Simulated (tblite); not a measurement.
Compound: C₉H₁₃F.
Structure used (GFN2-xTB), in Å, numbered top down from 1:
```
atom  x, y, z in Å
F1     2.4147    2.2735   -0.6201
C2     3.1089    1.1488   -0.2332
C3     2.2145    0.0031   -0.0460
C4     1.0518   -0.5817   -0.0758
C5    -0.3961   -0.5569   -0.2953
C6    -1.2034   -0.8201    0.9858
C7    -2.6069   -0.3033    0.6539
C8    -2.4251    0.7421   -0.4651
C9    -0.9200    0.8120   -0.7388
C10    2.2091   -1.4487    0.3443
H11    3.6290    1.4025    0.7004
H12    3.8491    0.9468   -1.0195
H13   -0.6566   -1.3185   -1.0410
H14   -0.7686   -0.2430    1.8034
H15   -1.2011   -1.8714    1.2689
H16   -3.0845    0.1259    1.5335
H17   -3.2353   -1.1225    0.3039
H18   -2.8197    1.7152   -0.1771
H19   -2.9540    0.4248   -1.3642
H20   -0.6940    1.0251   -1.7820
H21   -0.4512    1.5845   -0.1284
H22    2.3282   -1.7226    1.3876
H23    2.6064   -2.1888   -0.3429
```

All values are computed: GFN2-xTB (tblite) harmonic vibrations without scaling, gas phase. This tight-binding method is rough: wavenumbers can miss measured ones by several per cent, in bad cases by 10 to 20. One conformer, not necessarily the lowest. The optimisation stopped once no atom felt more than 0.01 eV/Å.

Lowest wavenumbers of the output (negative numbers stand for imaginary wavenumbers):
```
mode    cm-1
  1     -44.5
  2      13.8
  3      60.2
  4      68.0
  5     101.0
  6     158.4
  7     231.0
  8     283.2
```

Is this structure a minimum?

Not by this Hessian. 1 mode is imaginary beyond 20i (44i cm⁻¹), so at this level the point lies at or near a first-order saddle. The curvature is small, so loose convergence or finite differences may be the whole cause.

Which atoms move in the imaginary mode?

44i: C8 (ring CH2 carbon) 15 %, C7 (ring CH2 carbon) 14 %, H17 (methylene hydrogen) 11 %, H18 (methylene hydrogen) 11 %. These are shares of the mass-weighted motion.

What is the remedy?

Step along that mode in both directions, optimise again with tighter thresholds and repeat the frequencies. The zero-point energy of this point (122.9 kcal/mol) counts the 62 real modes alone, and thermal corrections from it aren't those of a minimum.

On one thread of an Arm Neoverse V1, on a shared host, this took 1.0 s of wall time. This covers the Hessian and the dipole derivatives.
